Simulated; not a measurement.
The bohrium ion Bh2+ inside a hard spherical wall (all orbitals vanish at R), configuration held at [Rn] 5f14 6d4 7s1 and not refilled when levels cross. Method: scalar-relativistic Kohn-Sham, LDA (Slater exchange, Perdew-Wang correlation), spin-unpolarised, spherical densities, finite nucleus; Fermi nuclear charge, rms radius 5.97 fm (estimated from 0.836 A^(1/3) + 0.57 fm); computed with a radial shooting solver on a logarithmic mesh with Libxc functionals. Eigenvalues in eV, with the zero of energy where the potential of the charges vanishes at infinity; a dash marks a level that is unbound or too diffuse for the functional's potential to be trusted. A positive occupied level is held by the wall or, in an anion where self-interaction has pushed it up, behind a barrier. The pressure on the wall is -dE/dV.

R (bohr),E (hartree),kinetic (hartree),e(6p),e(5f),e(7s),e(6d),"e(7p, empty)","e(7d, empty)",pressure (GPa)
free,-41459.2105,52853.588,-62.690,-55.214,-23.157,-21.931,-13.827,-6.580,0
20,-41459.2105,52853.588,-62.690,-55.214,-23.157,-21.931,-13.827,-6.580,< 0.0001
15,-41459.2105,52853.588,-62.690,-55.214,-23.157,-21.931,-13.827,-6.578,< 0.0001
10,-41459.2105,52853.588,-62.690,-55.213,-23.157,-21.931,-13.825,-6.410,< 0.0001
8,-41459.2105,52853.589,-62.686,-55.209,-23.154,-21.927,-13.785,-5.743,0.00558
7,-41459.2099,52853.596,-62.663,-55.185,-23.131,-21.907,-13.649,-4.744,0.0600
4,-41458.9938,52855.073,-59.917,-52.149,-18.920,-19.006,-4.237,17.170,58.8
3.5,-41458.6570,52856.911,-57.527,-49.424,-13.903,-16.003,4.807,32.525,201
3,-41457.7356,52861.552,-52.968,-44.228,-2.391,-9.604,23.612,60.727,779
2,-41444.3400,52921.496,-14.042,-6.952,107.37,47.321,172.20,247.49,23300
1.5,-41394.2118,53118.145,94.802,69.219,375.50,193.28,493.46,609.83,221000

Timing: 11 timed runs behind this took 0.21 to 0.27 s of wall time each (median 0.25 s), on one thread (processor not recorded).
